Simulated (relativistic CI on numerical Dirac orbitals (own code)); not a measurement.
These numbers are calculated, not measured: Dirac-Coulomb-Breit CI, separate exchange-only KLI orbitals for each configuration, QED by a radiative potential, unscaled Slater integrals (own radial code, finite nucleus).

The strongest absorption lines from the ground level of an ion, among the configurations computed and to levels below about 37100 eV (vacuum wavelength in Å, gf): 0.4072 (1), 0.4073 (1.1), 0.4381 (0.6), 0.5756 (1.3), 0.5776 (2), 0.5776 (2.7), 0.7006 (0.54), 1.1977 (0.58).

(1) Which ion is it?
A. Mt CI
B. Mt CIII
C. Mt XCIX
D. Ts CIX

Results:

(1) A. Mt CI has 9 electrons and the ground level 2s2.2p5 2P°_3/2; the strongest line goes to 2s2.2p4.3d 2D_5/2. The pattern of lines fixes the number of electrons, and along that sequence the line energies rise steadily with the charge (about as its square where n changes within one kind of shell, about linearly where n is kept but much faster in heavy ions where fine structure, which grows about as Z⁴, sets the gap, and irregularly where shells cross), which fixes Z. Configurations outside the model, such as inner-shell arrays, can give stronger lines. At this charge energies of transitions that change n are usually good to better than 1 %, and those within a shell (Δn = 0) to a few per cent.

LS names give the leading component of a level, which can be under half, so a name can repeat, a term be missing and a line seem to break the LS rules.

The calculation behind this took 0.44 s on one thread (processor not recorded).
